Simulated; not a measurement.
Mc, configuration [Rn] 5f14 6d10 7s2 7p3 (a chosen configuration; the ground configuration is not known).

All-electron calculation, non-relativistic Kohn-Sham, PBE, spin-polarised, spherical densities, point nucleus; open shells are filled with parallel spins first (spin-orbit coupling, left out, can overturn this in heavy ions); relativity is left out, which matters for an element this heavy. Program: a radial shooting solver on a logarithmic mesh with Libxc functionals.

Energy parts (eV):
part                       energy
total                 -1186131.40
kinetic                1185944.02
electron-nucleus      -2808868.01
Hartree                 453822.58
exchange-correlation    -17030.00

Orbitals (lengths in bohr, moments of r in powers of bohr):
| orbital | occ. | eigenvalue (eV) | <r> | <r^4> |
|---|---|---|---|---|
| 1s up | 1 | -159668.8 | 0.01313 | 1.332e-07 |
| 1s down | 1 | -159668.8 | 0.01313 | 1.332e-07 |
| 2s up | 1 | -28992.52 | 0.05451 | 0.00002012 |
| 2s down | 1 | -28992.52 | 0.05451 | 0.00002012 |
| 2p up | 3 | -28253.06 | 0.04585 | 0.00001232 |
| 2p down | 3 | -28253.05 | 0.04585 | 0.00001232 |
| 3s up | 1 | -7892.757 | 0.1335 | 0.0006045 |
| 3s down | 1 | -7892.748 | 0.1335 | 0.0006045 |
| 3p up | 3 | -7512.942 | 0.1259 | 0.0005131 |
| 3p down | 3 | -7512.929 | 0.1259 | 0.0005131 |
| 3d up | 5 | -6802.619 | 0.1082 | 0.0003130 |
| 3d down | 5 | -6802.607 | 0.1082 | 0.0003130 |
| 4s up | 1 | -2270.235 | 0.2743 | 0.009989 |
| 4s down | 1 | -2270.219 | 0.2743 | 0.009989 |
| 4p up | 3 | -2081.445 | 0.2709 | 0.009826 |
| 4p down | 3 | -2081.428 | 0.2709 | 0.009826 |
| 4d up | 5 | -1726.092 | 0.2616 | 0.009166 |
| 4d down | 5 | -1726.075 | 0.2616 | 0.009166 |
| 4f up | 7 | -1224.490 | 0.2398 | 0.007179 |
| 4f down | 7 | -1224.474 | 0.2398 | 0.007179 |
| 5s up | 1 | -578.5671 | 0.5316 | 0.1365 |
| 5s down | 1 | -578.5365 | 0.5316 | 0.1365 |
| 5p up | 3 | -494.5141 | 0.5426 | 0.1513 |
| 5p down | 3 | -494.4817 | 0.5426 | 0.1513 |
| 5d up | 5 | -340.9435 | 0.5680 | 0.1916 |
| 5d down | 5 | -340.9067 | 0.5680 | 0.1915 |
| 5f up | 7 | -141.7263 | 0.6307 | 0.3337 |
| 5f down | 7 | -141.6777 | 0.6306 | 0.3336 |
| 6s up | 1 | -104.8824 | 1.087 | 2.398 |
| 6s down | 1 | -104.7906 | 1.086 | 2.392 |
| 6p up | 3 | -75.5718 | 1.165 | 3.270 |
| 6p down | 3 | -75.4716 | 1.164 | 3.247 |
| 6d up | 5 | -28.1889 | 1.425 | 8.375 |
| 6d down | 5 | -27.9504 | 1.415 | 8.002 |
| 7s up | 1 | -10.6911 | 2.737 | 105.9 |
| 7s down | 1 | -9.1815 | 2.714 | 105.4 |
| 7p up | 3 | -5.0902 | 3.343 | 258.2 |
| 7p down | 0 | -3.4933 | 3.413 | 300.5 |

The highest occupied level is 7p up at -5.090 eV. The electron density at the nucleus is 1.106e+06 e/bohr^3. Spin moment in Bohr magnetons: 3. The spin density at the nucleus is -1.958 e/bohr^3 (1s -0.079, 2s 0.012, 3s 0.022, 4s 0.004, 5s 0.008, 6s 0.044, 7s -1.970). Virial ratio -V/T = 2.00016. Summed over all electrons, <r^2> = 104.7 bohr^2, which gives a Langevin (diamagnetic) susceptibility term of -82.9 x 10^-6 cm^3/mol. The density falls to 0.001 e/bohr^3 at r = 5.08 bohr.

Cost: the run behind this took 0.55 s of wall time on one thread (processor not recorded).
